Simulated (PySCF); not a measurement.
C4F5, charge +1, singlet, at a GFN2-xTB geometry (a state made from the parent by changing its charge), with bond 1-2 at 1.3 times its length; PySCF with DF-TPSS/def2-SVP.

PySCF was given this input:
```python
from pyscf import gto, scf, dft

mol = gto.M(
    atom='''
F     2.99638507    1.08967455    0.18216685
C     1.89924300   -0.14719018    0.45865476
F     2.36405156   -1.08724520    1.20896925
C     0.64006218   -0.09860538    0.05832470
C    -0.52668321   -0.19666362   -0.59364375
F    -0.63406909   -0.77543006   -1.77271807
C    -1.74391453    0.32039394   -0.05729816
F    -2.85123199    0.23536623   -0.66027478
F    -1.80108722    0.90444162    1.06736016
''',
    basis='def2-svp',
    charge=1,
    verbose=4,
)

mf = dft.RKS(mol)
mf.xc = 'tpss'
mf.DIIS = scf.EDIIS
mf = mf.density_fit(auxbasis='def2-universal-jkfit')
mf.kernel()
mf.analyze()
```

Output, abridged:

```
PySCF version 2.14.0

[INPUT] verbose = 4
[INPUT] num. atoms = 9
[INPUT] num. electrons = 68
[INPUT] charge = 1
[INPUT] spin (= nelec alpha-beta = 2S) = 0
[INPUT] symmetry False subgroup None
[INPUT] Mole.unit = angstrom
[INPUT] Symbol           X                Y                Z      unit          X                Y                Z       unit  Magmom
[...]
nuclear repulsion = 425.581682705591
number of shells = 54
number of NR pGTOs = 216
number of NR cGTOs = 126
basis = def2-svp
ecp = {}

******** <class 'pyscf.df.df_jk.DFRKS'> ********
method = DFRKS
initial guess = minao
damping factor = 0
level_shift factor = 0
DIIS = <class 'pyscf.scf.diis.EDIIS'>
diis_start_cycle = 1
diis_space = 8
diis_damp = 0
SCF conv_tol = 1e-09
SCF conv_tol_grad = None
SCF max_cycles = 50
direct_scf = False
XC library pyscf.dft.libxc version 7.1.2
    S. Lehtola, C. Steigemann, M. J. T. Oliveira, and M. A. L. Marques,  SoftwareX 7, 1–5 (2018)
XC functionals = tpss
    J. Tao, J. P. Perdew, V. N. Staroverov, and G. E. Scuseria,  Phys. Rev. Lett. 91, 146401 (2003)
    J. P. Perdew, J. Tao, V. N. Staroverov, and G. E. Scuseria,  J. Chem. Phys. 120, 6898 (2004)
    J. Tao, J. P. Perdew, V. N. Staroverov, and G. E. Scuseria,  Phys. Rev. Lett. 91, 146401 (2003)
    J. P. Perdew, J. Tao, V. N. Staroverov, and G. E. Scuseria,  J. Chem. Phys. 120, 6898 (2004)
radial grids:
    Treutler-Ahlrichs [JCP 102, 346 (1995); DOI:10.1063/1.469408] (M4) radial grids

becke partition: Becke, JCP 88, 2547 (1988); DOI:10.1063/1.454033
pruning grids: <function nwchem_prune>
grids dens level: 3
symmetrized grids: False
atomic radii adjust function: <function treutler_atomic_radii_adjust>
small_rho_cutoff = 0
Set gradient conv threshold to 3.16228e-05
Initial guess from minao.
tot grids = 127784
init E= -652.326189690731
[...]
cycle= 1 E= -650.389313270461  delta_E= 1.94  |g|= 1.22  |ddm|=  3.7
[...]
cycle= 2 E= -641.747371280082  delta_E= 8.64  |g|= 4.91  |ddm|= 4.55
[...]
cycle= 3 E= -647.010465954138  delta_E= -5.26  |g|= 3.51  |ddm|= 5.32
[...]
cycle= 4 E= -648.914632364735  delta_E= -1.9  |g|= 2.66  |ddm|= 3.75
[...]
cycle= 5 E= -649.030735715325  delta_E= -0.116  |g|= 2.58  |ddm|= 0.152
[...]
cycle= 6 E= -649.030735741332  delta_E= -2.6e-08  |g|= 2.58  |ddm|= 2.43e-08
[...]
cycle= 7 E= -649.03073574419  delta_E= -2.86e-09  |g|= 2.58  |ddm|= 5.23e-09
[...]
cycle= 8 E= -649.030735729773  delta_E= 1.44e-08  |g|= 2.58  |ddm|= 2.56e-08
[...]
cycle= 9 E= -649.030735741672  delta_E= -1.19e-08  |g|= 2.58  |ddm|= 2.08e-08
[...]
cycle= 10 E= -649.030735728371  delta_E= 1.33e-08  |g|= 2.58  |ddm|= 1.18e-08
[...]
cycle= 11 E= -629.053587882206  delta_E=   20  |g|= 6.26  |ddm|= 7.53
[...]
cycle= 12 E= -607.950453379261  delta_E= 21.1  |g|= 8.98  |ddm|=  132
[...]
cycle= 13 E= -609.92888678476  delta_E= -1.98  |g|= 8.47  |ddm|=  130
[...]
cycle= 14 E= -632.513821764093  delta_E= -22.6  |g|= 5.97  |ddm|= 34.7
[...]
cycle= 15 E= -633.056021381861  delta_E= -0.542  |g|= 5.84  |ddm|= 1.81
[...]
cycle= 16 E= -633.056021607089  delta_E= -2.25e-07  |g|= 5.84  |ddm|= 7.93e-07
[...]
cycle= 17 E= -633.056021545984  delta_E= 6.11e-08  |g|= 5.84  |ddm|= 1.41e-06
[...]
cycle= 18 E= -633.056021602427  delta_E= -5.64e-08  |g|= 5.84  |ddm|= 1.39e-06
[...]
cycle= 19 E= -633.056021413025  delta_E= 1.89e-07  |g|= 5.84  |ddm|= 6.48e-07
[...]
cycle= 20 E= -633.207760752032  delta_E= -0.152  |g|= 5.67  |ddm|= 12.4
[...]
cycle= 21 E= -433.787397499567  delta_E=  199  |g|= 14.6  |ddm|=  270
[...]
cycle= 22 E= -500.708542364426  delta_E= -66.9  |g|=   12  |ddm|=  272
[...]
cycle= 23 E= -622.362992976096  delta_E= -122  |g|= 7.54  |ddm|= 49.6
[...]
cycle= 24 E= -622.362992976119  delta_E= -2.27e-11  |g|= 7.54  |ddm|= 1.1e-09
[...]
cycle= 25 E= -622.362993065685  delta_E= -8.96e-08  |g|= 7.54  |ddm|= 4.05e-06
[...]
cycle= 26 E= -622.362992958099  delta_E= 1.08e-07  |g|= 7.54  |ddm|= 4.87e-06
[...]
cycle= 27 E= -622.362992974127  delta_E= -1.6e-08  |g|= 7.54  |ddm|= 7.26e-07
[...]
cycle= 28 E= -622.362992976743  delta_E= -2.62e-09  |g|= 7.54  |ddm|= 1.18e-07
[...]
cycle= 29 E= -622.362992940703  delta_E= 3.6e-08  |g|= 7.54  |ddm|= 1.63e-06
[...]
cycle= 30 E= -309.97667906042  delta_E=  312  |g|= 15.4  |ddm|=  176
[...]
cycle= 31 E= -479.268699478701  delta_E= -169  |g|= 15.3  |ddm|=  181
[...]
cycle= 32 E= -570.079357194543  delta_E= -90.8  |g|=   11  |ddm|= 63.8
[...]
cycle= 33 E= -570.079356950199  delta_E= 2.44e-07  |g|=   11  |ddm|= 1.13e-05
[...]
cycle= 34 E= -570.079357195775  delta_E= -2.46e-07  |g|=   11  |ddm|= 1.14e-05
[...]
cycle= 35 E= -570.07935676985  delta_E= 4.26e-07  |g|=   11  |ddm|= 1.98e-05
[...]
cycle= 36 E= -570.079357195146  delta_E= -4.25e-07  |g|=   11  |ddm|= 1.97e-05
[...]
cycle= 37 E= -570.079357042757  delta_E= 1.52e-07  |g|=   11  |ddm|= 7.07e-06
[...]
cycle= 38 E= -570.07935689051  delta_E= 1.52e-07  |g|=   11  |ddm|= 7.06e-06
[...]
cycle= 39 E= -298.976275122847  delta_E=  271  |g|= 13.3  |ddm|=  151
[...]
cycle= 40 E= -343.806407850979  delta_E= -44.8  |g|= 19.9  |ddm|=  163
[...]
cycle= 41 E= -507.399475549804  delta_E= -164  |g|= 14.5  |ddm|= 73.9
[...]
cycle= 42 E= -556.278242268677  delta_E= -48.9  |g|= 10.8  |ddm|= 34.2
[...]
cycle= 43 E= -556.278242408509  delta_E= -1.4e-07  |g|= 10.8  |ddm|= 7.56e-07
[...]
cycle= 44 E= -556.278242267343  delta_E= 1.41e-07  |g|= 10.8  |ddm|= 7.82e-07
[...]
cycle= 45 E= -556.278242227249  delta_E= 4.01e-08  |g|= 10.8  |ddm|= 2.38e-07
[...]
cycle= 46 E= -556.278242267773  delta_E= -4.05e-08  |g|= 10.8  |ddm|= 2.19e-07
[...]
cycle= 47 E= -556.27824226595  delta_E= 1.82e-09  |g|= 10.8  |ddm|= 8.67e-09
[...]
cycle= 48 E= -300.175568454546  delta_E=  256  |g|= 15.3  |ddm|= 99.6
[...]
cycle= 49 E= -313.0246798894  delta_E= -12.8  |g|=   18  |ddm|= 86.8
[...]
cycle= 50 E= -435.587739707998  delta_E= -123  |g|= 22.7  |ddm|=  143
SCF not converged.
SCF energy = -435.587739707998
**** SCF Summaries ****
Total Energy =                        -435.587739707997684
Nuclear Repulsion Energy =             425.581682705591334
One-electron Energy =                -1679.005166035412003
Two-electron Energy =                  817.835743621822985
Two-electron Coulomb Energy =          894.117386531584202
DFT Exchange-Correlation Energy =      -76.281642909761160
HOMO-LUMO gap [eV] =                     0.338905631304054
**** MO energy ****
[...]
 ** Mulliken pop on meta-lowdin orthogonal AOs  **
 ** Mulliken pop  **
 ** Mulliken atomic charges  **
charge of    0F =      6.99605
charge of    1C =      3.16890
charge of    2F =      4.28319
charge of    3C =     -5.21870
charge of    4C =     -9.81773
charge of    5F =    -13.56081
charge of    6C =      3.08836
charge of    7F =      6.98291
charge of    8F =      5.07784

WARN: System has nonzero charge 1; the dipole moment is origin-dependent.
Location of origin: [0. 0. 0.]

Dipole moment(X, Y, Z, Debye): 61.24988, 125.20324, 197.42310
```

Convergence was not reached.
